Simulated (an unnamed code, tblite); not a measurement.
Removing and adding an electron: Cu(nacnacMe)(PH3) (C7H16CuN2P). Charge 0, multiplicity 1. Geometry: r2SCAN-D4/def2-SVP. The unnamed code, gas phase; energy differences of separate SCF runs; the oxidised species was run as a doublet alone; the reduced species was run as a doublet alone.

```csv
atom,x (Å),y (Å),z (Å)
Cu1,-0.8420,0.0564,1.1225
N2,-0.6578,-1.3582,-0.1653
C3,-1.4250,-2.5848,-0.0831
C4,0.2082,-1.2099,-1.1691
C5,0.3625,-2.3220,-2.1824
C6,1.0145,-0.0637,-1.3642
C7,1.1009,1.1334,-0.6151
C8,2.0769,2.1732,-1.1190
N9,0.3841,1.3889,0.4808
C10,0.5692,2.6599,1.1525
H11,-2.0499,-2.7665,-0.9796
H12,-2.1017,-2.5334,0.7819
H13,-0.7902,-3.4834,0.0487
H14,0.6630,-3.2660,-1.6974
H15,-0.5915,-2.5266,-2.6972
H16,1.1140,-2.0717,-2.9416
H17,1.6717,-0.1083,-2.2346
H18,2.6111,1.8228,-2.0110
H19,2.8229,2.4285,-0.3477
H20,1.5600,3.1136,-1.3755
H21,0.3725,3.5308,0.4970
H22,1.5939,2.7898,1.5541
H23,-0.1251,2.7267,2.0022
P24,-2.0793,0.1110,2.8611
H25,-3.2685,-0.6718,3.0106
H26,-2.6789,1.3107,3.3588
H27,-1.5157,-0.2794,4.1127
```

The xTB rows come from tblite. Single mean-field runs in def2-TZVP are fitted with def2-universal-jkfit. HOMO above LUMO, or a gap near zero within one spin, warns that the state may not be the lowest or that an electron is smeared out.

| level | −HOMO (eV) | vertical IE (eV) | −LUMO (eV) | vertical EA (eV) | HOMO–LUMO gap (eV) | IE − EA (eV) | remarks |
| --- | --- | --- | --- | --- | --- | --- | --- |
| GFN2-xTB | 8.60 | 11.07 | 5.95 | 3.85 | 2.65 | 7.23 | – |
| PBE-D4/def2-TZVP | 4.09 | 6.44 | 1.01 | -0.98 | 3.08 | 7.42 | HOMO above zero (-1 doublet), gap within one spin near zero (+1 doublet), gap within one spin near zero (-1 doublet) |
| PBE0-D4/def2-TZVP | 4.93 | 6.38 | 0.10 | -1.21 | 4.83 | 7.59 | HOMO above zero (-1 doublet) |

Estimate the rows for GFN1-xTB, BLYP-D4/def2-TZVP.


```csv
level,−HOMO (eV),vertical IE (eV),−LUMO (eV),vertical EA (eV),HOMO–LUMO gap (eV),IE − EA (eV),remarks
GFN1-xTB,9.60,12.02,6.81,4.34,2.79,7.69,–
BLYP-D4/def2-TZVP,3.94,6.36,0.87,-1.01,3.07,7.37,"HOMO above zero (-1 doublet), gap within one spin near zero (+1 doublet), gap within one spin near zero (-1 doublet)"
```

   A HOMO above zero means that the electron is unbound at that level or that self-interaction error raises the level; the energy of removing that electron tells which. Raw xTB energy differences between charge states are shifted by several eV; the methods need an empirical correction for them. Sets without diffuse functions give affinities that are too small. A negative affinity means that the extra electron isn't bound; its size then hangs on the basis.

Wall time of the runs with 27 atoms in the input: PBE0-D4/def2-TZVP single point in the unnamed code (3 runs), 3.2 to 11 s each on one NVIDIA H100 GPU, with 2 threads; PBE-D4/def2-TZVP single point in the unnamed code (3 runs), 3 to 9 s each on one NVIDIA H100 GPU, with 2 threads; BLYP-D4/def2-TZVP single point in the unnamed code (3 runs), 3.1 to 9 s each on one NVIDIA H100 GPU, with 2 threads. They ran on 2 threads of AMD EPYC 7R13, plus one NVIDIA H100 GPU. The times give a sense of scale, and aren't a controlled comparison. The hosts and some GPUs were shared, so the times are rough. The unnamed code was a development build.
